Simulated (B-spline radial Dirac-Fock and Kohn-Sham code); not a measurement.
X-ray scattering factor of Ho³⁺

System: holmium as Ho³⁺, configuration [Xe] 4f10.

Method: relativistic Hartree-Fock (Dirac-Fock) wave functions, averaged over the configuration. Computed with a radial finite-basis atomic code. f₀ is the Fourier transform of the spherical electron density, S the Waller-Hartree incoherent function, and s = sin θ/λ.

| s (Å⁻¹) | f₀ | S | tabulated f₀ |
| --- | --- | --- | --- |
| 0 | 64.000 | 0.000 | 64.000 |
| 0.07 | 62.821 | 1.243 | 62.804 |
| 0.08 | 62.472 | 1.595 | 62.451 |
| 0.1 | 61.657 | 2.391 | 61.626 |
| 0.12 | 60.701 | 3.281 | 60.659 |
| 0.14 | 59.625 | 4.233 | 59.573 |
| 0.17 | 57.834 | 5.713 | 57.769 |
| 0.2 | 55.894 | 7.200 | 55.819 |
| 0.24 | 53.192 | 9.130 | 53.109 |
| 0.29 | 49.809 | 11.426 | 49.721 |
| 0.34 | 46.577 | 13.593 | 46.490 |
| 0.41 | 42.462 | 16.400 | 42.379 |
| 0.49 | 38.377 | 19.250 | 38.310 |
| 0.59 | 34.047 | 22.328 | 34.013 |
| 0.71 | 29.709 | 25.551 | 29.707 |
| 0.86 | 25.329 | 29.136 | 25.343 |
| 1.03 | 21.590 | 32.758 | 21.623 |
| 1.23 | 18.551 | 36.540 | 18.601 |
| 1.48 | 16.057 | 40.535 | 16.078 |
| 1.77 | 13.921 | 44.117 | 13.886 |
| 2.13 | 11.555 | 47.349 | 11.556 |
| 2.55 | 9.116 | 50.117 | 9.254 |
| 3.06 | 6.976 | 52.665 | 7.152 |

Tabulated f₀: the analytical fit of Waasmaier and Kirfel, Acta Cryst. A51, 416 (1995). These are calculations too.

f₀ starts at the number of electrons, 64, and has fallen to half at s ≈ 0.65 Å⁻¹. The sum of ⟨r²⟩ over the electrons is 33.51 bohr².
